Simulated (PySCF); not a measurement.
methane (CH4), SMILES C. Atoms are numbered in the order given.

```xyz
5

C      0.0000     0.0000     0.0000
H      0.6331     0.6331     0.6331
H     -0.6331     0.6331    -0.6331
H     -0.6331    -0.6331     0.6331
H      0.6331    -0.6331    -0.6331
```

Coordinates come from a PBE-D3(BJ)/def2-TZVPD optimisation.

These are M06-2X/def2-TZVPD (PySCF) values and carry that method's errors.

Mulliken values depend strongly on the basis, most of all with diffuse functions as here. ESP charges are fitted to the potential on shells at 1.4 to 2.0 van der Waals radii. Atomic charges (e):

```csv
atom,meta-Löwdin,IAO,Mulliken,ESP fit
C1,-0.47,-0.58,-0.85,-0.72
H2,0.12,0.15,0.21,0.18
H3,0.12,0.15,0.21,0.18
H4,0.12,0.15,0.21,0.18
H5,0.12,0.15,0.21,0.18
```
